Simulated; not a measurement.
An input meant for C4HCoO4S (charge 0, singlet; atoms displaced at random, 0.08 Å in each coordinate).

```yaml
crystal:
  periodic: [false, false, false]
  atoms:
    - {symbol: Co, position_ang: [0.155822, 0.023835, -0.200835]}
    - {symbol: S, position_ang: [-0.108189, 0.074085, 2.101631]}
    - {symbol: H, position_ang: [-1.623882, -0.122737, 2.237102]}
    - {symbol: C, position_ang: [0.056942, -0.022495, -1.852852]}
    - {symbol: O, position_ang: [-0.100408, -0.149439, -3.026478]}
    - {symbol: C, position_ang: [1.934738, 0.183326, 0.049730]}
    - {symbol: O, position_ang: [3.185645, 0.180299, 0.195485]}
    - {symbol: C, position_ang: [-0.665180, 1.574511, -0.047638]}
    - {symbol: O, position_ang: [-1.317825, 2.778733, 0.084834]}
    - {symbol: C, position_ang: [-0.621592, -1.711964, 0.172971]}
    - {symbol: O, position_ang: [-1.089849, -2.788355, 0.222439]}
basis:
  gaussian: {orbitals: x2c-TZVPPall, final_grid: {core_spheres: 1, valence_spheres: 1, degree: 1}}
hamiltonian: {xc: {name: r2SCAN}}
scf: {lower_state_search: off}
```

```sh
$ dft run in.yaml --threads 4 --pin off --events-out ev --progress --plain --max-ram 4787MiB
```

It prints (some lines left out):

```
Functional definition: r2SCAN
2163 factors; their error is unknown
mean field evaluation 1: about -61123.3552 eV, gradient 9.7e1 eV
mean field evaluation 2: about -60701.7928 eV, gradient 4.3e2 eV
mean field evaluation 4: about -61095.7689 eV, gradient 1.9e2 eV
mean field evaluation 8: about -61136.1614 eV, gradient 1.6e-2 eV
mean field evaluation 16: about -61811.3929 eV, gradient 4.8e2 eV
mean field evaluation 32: about -62434.6564 eV, gradient 2.2e1 eV
a density is far from that of the atoms, so the factors are made again for it
3698 factors; integrals over basis functions are off by at most 1.9e-4 eV
mean field evaluation 64: about -62427.9912 eV, gradient 3.8e0 eV
mean field -62428.32857914 eV, -2294.1987598426 hartree, gradient 1.8e-6 eV, S^2 0.000000; 0 other end points of the search recorded, 0 dependent functions left out
reference -62428.32861813 eV, -2294.1987612754 hartree; 50, 50 occupied and 318, 318 virtual orbitals, 3698 factors
Total energy: -62428.32861813 eV, -2294.1987612754 hartree
Relativity: scalar
Checks for a lower state left out: stability, starts, cluster_reference, orbital_swaps, neighbouring_geometries, increment
```

In this input the integration grid is far too coarse. The run converged. The result belongs to that input, not to the species as meant.

DK, ANO-RCC and x2c sets are all-electron and run with scalar relativity unless a key says otherwise.

The calculation behind this (11 atoms in its input) needed 47 s (wall time) on 4 threads of Arm Neoverse V1. The host was shared, and the program was a development build.
